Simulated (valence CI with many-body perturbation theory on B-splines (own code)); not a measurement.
## Forbidden lines of Db³²⁺

Level of theory: configuration interaction combined with many-body perturbation theory (CI+MBPT): five valence electrons over a frozen Dirac-Fock core [Xe] 4f14, a basis of 7 s, 7 p, 8 d, 6 f, 4 g, 1 h functions for each j, with the one-electron correlation potential Σ1, the two-electron term Σ2, the three-electron term Σ3, Breit, model QED; selected CI, second order for the rest, scaled by the run's own slope (own B-spline code, finite nucleus).

No measured spectrum was set against this ion. As an estimate, large intervals hold to a few tenths of a per cent, small ones and those within an open d or f shell to about a per cent. Excitations out of the core, of the other parity, are not computed and may begin above about 111 eV (a cautious bound); beyond it only levels of the ground parity were kept, without lifetimes.

Lines 51 to 100 of 120 in falling wavelength, among levels below 898060 cm⁻¹, chosen from the decays that carry over 1 % of a level's rate. Wavelengths and rates use the calculated energies. Electric multipoles are in the length gauge, E1 and E2 with the static RPA response of the core. Weak lines are less certain than strong ones. Lines between different terms over intervals too small for the method are left out, as are lines whose strength nearly cancels.

Levels are named by their leading jj configuration (3d3/2^4 stands for four electrons in 3d with j = 3/2), which in mixed levels can hold well under half, so a name can repeat and another be missing. Letters in brackets count levels of one name in rising energy.

| λ vac (Å) | Upper | Lower | Type | A (s⁻¹) | Branch % |
| --- | --- | --- | --- | --- | --- |
| 483.4 | (5d3/2 5d5/2^4) J=5/2 [a] | (5d3/2^2 5d5/2^3) J=7/2 [a] | M1 | 8.50e+04 | 16.1 |
| 483.2 | (5d3/2 5d5/2^4) J=9/2 | (5d3/2^2 5d5/2^3) J=7/2 [b] | M1 | 3.42e+04 | 13.2 |
| 483.1 | (5d3/2^2 5d5/2^3) J=3/2 [b] | (5d3/2^3 5d5/2^2) J=1/2 | M1 | 1.24e+04 | 13.5 |
| 482.4 | (5d3/2^3 5d5/2^2) J=3/2 [a] | (5d3/2^4 5d5/2) J=5/2 | M1 | 1.75e+05 | 100.0 |
| 481.8 | (5d3/2^2 5d5/2^3) J=13/2 | (5d3/2^3 5d5/2^2) J=11/2 | M1 | 2.71e+04 | 99.1 |
| 474.4 | (5d3/2 5d5/2^4) J=9/2 | (5d3/2^2 5d5/2^3) J=9/2 [b] | M1 | 1.07e+05 | 41.3 |
| 472.9 | (5d3/2 5d5/2^4) J=3/2 [a] | (5d3/2^2 5d5/2^3) J=5/2 [b] | M1 | 5.03e+04 | 11.2 |
| 471.6 | (5d3/2^2 5d5/2^3) J=7/2 [b] | (5d3/2^3 5d5/2^2) J=5/2 [b] | M1 | 3.47e+03 | 5.1 |
| 471.1 | (5d3/2^2 5d5/2^3) J=3/2 [a] | (5d3/2^3 5d5/2^2) J=3/2 [a] | M1 | 1.60e+05 | 47.5 |
| 469.5 | (5d3/2 5d5/2^4) J=3/2 [a] | (5d3/2^2 5d5/2^3) J=3/2 [a] | M1 | 1.81e+05 | 40.1 |
| 469.0 | (5d3/2 5d5/2^4) J=5/2 [b] | (5d3/2^2 5d5/2^3) J=3/2 [b] | M1 | 6.18e+04 | 21.6 |
| 467.6 | (5d3/2^2 5d5/2^3) J=5/2 [b] | (5d3/2^3 5d5/2^2) J=3/2 [a] | M1 | 2.69e+04 | 14.2 |
| 466.1 | (5d3/2^2 5d5/2^3) J=5/2 [c] | (5d3/2^3 5d5/2^2) J=5/2 [b] | M1 | 6.25e+03 | 2.7 |
| 464.4 | (5d3/2^2 5d5/2^3) J=3/2 [b] | (5d3/2^3 5d5/2^2) J=5/2 [b] | M1 | 4.84e+04 | 52.6 |
| 463.3 | (5d3/2^2 5d5/2^3) J=9/2 [b] | (5d3/2^3 5d5/2^2) J=9/2 | M1 | 1.24e+05 | 56.6 |
| 461.9 | (5d3/2 5d5/2^4) J=11/2 | (5d3/2^2 5d5/2^3) J=13/2 | M1 | 3.91e+04 | 13.7 |
| 460.1 | (5d3/2^2 5d5/2^3) J=5/2 [b] | (5d3/2^3 5d5/2^2) J=7/2 [a] | M1 | 6.22e+04 | 32.8 |
| 456.8 | (5d3/2 5d5/2^4) J=3/2 [a] | (5d3/2^2 5d5/2^3) J=1/2 [a] | M1 | 1.30e+05 | 28.8 |
| 455.3 | (5d3/2^2 5d5/2^3) J=7/2 [b] | (5d3/2^3 5d5/2^2) J=9/2 | M1 | 3.72e+04 | 54.8 |
| 453.7 | (5d3/2^3 5d5/2^2) J=9/2 | (5d3/2^4 5d5/2) J=5/2 | E2 | 2.01e+02 | 81.0 |
| 453.4 | (5d3/2^2 5d5/2^3) J=1/2 [b] | (5d3/2^3 5d5/2^2) J=1/2 | M1 | 7.94e+04 | 47.4 |
| 452.2 | (5d3/2 5d5/2^4) J=7/2 [a] | (5d3/2^2 5d5/2^3) J=9/2 [a] | M1 | 1.18e+05 | 32.3 |
| 450.4 | (5d3/2^2 5d5/2^3) J=7/2 [a] | (5d3/2^3 5d5/2^2) J=5/2 [a] | M1 | 4.93e+04 | 24.6 |
| 450.2 | (5d3/2^2 5d5/2^3) J=7/2 [c] | (5d3/2^3 5d5/2^2) J=7/2 [b] | M1 | 4.70e+04 | 40.1 |
| 443.1 | (5d3/2^2 5d5/2^3) J=9/2 [b] | (5d3/2^3 5d5/2^2) J=11/2 | M1 | 4.00e+04 | 18.3 |
| 439.5 | (5d3/2 5d5/2^4) J=5/2 [a] | (5d3/2^2 5d5/2^3) J=5/2 [a] | M1 | 3.99e+05 | 75.4 |
| 438.5 | (5d3/2^3 5d5/2^2) J=5/2 [b] | (5d3/2^4 5d5/2) J=5/2 | M1 | 2.42e+03 | 57.2 |
| 438.5 | (5d3/2^3 5d5/2^2) J=5/2 [b] | (5d3/2^4 5d5/2) J=5/2 | E2 | 9.02e+02 | 21.4 |
| 438.1 | (5d3/2 5d5/2^4) J=11/2 | (5d3/2^2 5d5/2^3) J=9/2 [a] | M1 | 5.13e+04 | 18.0 |
| 437.7 | (5d3/2 5d5/2^4) J=7/2 [a] | (5d3/2^2 5d5/2^3) J=7/2 [a] | M1 | 1.02e+05 | 27.9 |
| 433.7 | (5d3/2^2 5d5/2^3) J=3/2 [c] | (5d3/2^3 5d5/2^2) J=3/2 [b] | M1 | 3.00e+04 | 43.5 |
| 432.8 | (5d3/2 5d5/2^4) J=11/2 | (5d3/2^2 5d5/2^3) J=11/2 | M1 | 1.63e+05 | 57.3 |
| 431.5 | (5d3/2^2 5d5/2^3) J=7/2 [c] | (5d3/2^3 5d5/2^2) J=5/2 [b] | M1 | 2.12e+04 | 18.1 |
| 430.1 | (5d3/2^2 5d5/2^3) J=9/2 [b] | (5d3/2^3 5d5/2^2) J=7/2 [a] | M1 | 3.45e+04 | 15.8 |
| 425.0 | (5d3/2^2 5d5/2^3) J=5/2 [c] | (5d3/2^3 5d5/2^2) J=3/2 [a] | M1 | 3.44e+04 | 14.8 |
| 424.7 | (5d3/2 5d5/2^4) J=5/2 [b] | (5d3/2^2 5d5/2^3) J=5/2 [b] | M1 | 8.25e+04 | 28.8 |
| 423.6 | (5d3/2^2 5d5/2^3) J=3/2 [b] | (5d3/2^3 5d5/2^2) J=3/2 [a] | M1 | 2.45e+04 | 26.7 |
| 423.2 | (5d3/2^2 5d5/2^3) J=7/2 [b] | (5d3/2^3 5d5/2^2) J=7/2 [a] | M1 | 2.42e+03 | 3.6 |
| 423.1 | (5d3/2^3 5d5/2^2) J=1/2 | (5d3/2^4 5d5/2) J=5/2 | E2 | 5.71e+02 | 54.9 |
| 421.9 | (5d3/2 5d5/2^4) J=5/2 [b] | (5d3/2^2 5d5/2^3) J=3/2 [a] | M1 | 2.62e+04 | 9.1 |
| 420.8 | (5d3/2^3 5d5/2^2) J=7/2 [b] | (5d3/2^4 5d5/2) J=5/2 | M1 | 3.13e+03 | 97.1 |
| 418.7 | (5d3/2^2 5d5/2^3) J=5/2 [c] | (5d3/2^3 5d5/2^2) J=7/2 [a] | M1 | 7.70e+04 | 33.2 |
| 417.8 | (5d3/2^2 5d5/2^3) J=7/2 [c] | (5d3/2^3 5d5/2^2) J=9/2 | M1 | 4.56e+04 | 38.9 |
| 415.5 | (5d3/2 5d5/2^4) J=9/2 | (5d3/2^2 5d5/2^3) J=9/2 [a] | M1 | 3.60e+03 | 1.4 |
| 415.0 | (5d3/2^2 5d5/2^3) J=9/2 [c] | (5d3/2^3 5d5/2^2) J=7/2 [b] | M1 | 4.86e+04 | 75.6 |
| 413.9 | (5d3/2^2 5d5/2^3) J=5/2 [d] | (5d3/2^3 5d5/2^2) J=3/2 [b] | M1 | 4.79e+04 | 42.3 |
| 412.3 | (5d3/2^2 5d5/2^3) J=3/2 [a] | (5d3/2^3 5d5/2^2) J=5/2 [a] | M1 | 9.27e+04 | 27.6 |
| 410.7 | (5d3/2 5d5/2^4) J=9/2 | (5d3/2^2 5d5/2^3) J=11/2 | M1 | 3.47e+04 | 13.4 |
| 409.7 | (5d3/2^2 5d5/2^3) J=5/2 [b] | (5d3/2^3 5d5/2^2) J=5/2 [a] | M1 | 2.05e+03 | 1.1 |
| 403.3 | (5d3/2 5d5/2^4) J=9/2 | (5d3/2^2 5d5/2^3) J=7/2 [a] | M1 | 5.11e+04 | 19.7 |

Run time: the calculation behind this took 11 min on one thread of Intel Xeon at 2.3 GHz. The host was shared with other jobs.
